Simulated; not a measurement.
The gradient vanishes at this geometry of [YCl2]+ (point group D∞h).

```xyz
3

Y      0.0000     0.0000     0.0000
Cl     0.0000     0.0000     2.3986
Cl     0.0000     0.0000    -2.3986
```
Charge +1, spin multiplicity 1.

### Question
Is this stationary point a minimum or a saddle point for PBE/def2-TZVP with def2 ECPs, restricted? Give the evidence from the Hessian.

### Answer
Saddle of order 2, 92i, 92i cm⁻¹. Modes (cm⁻¹): 92i, 92i, 355, 426. The lowest imaginary mode moves mainly Cl2, Cl3, Y1. Stepping along it and relaxing lowers the energy by 12.2 kcal/mol: the bonds are kept, in a shape that is bent, 110° (that point against this one: Cl–Y 2.35 against 2.40 Å; sorted bond angles differing by up to 70°), and the point group is then C2v (minimum).
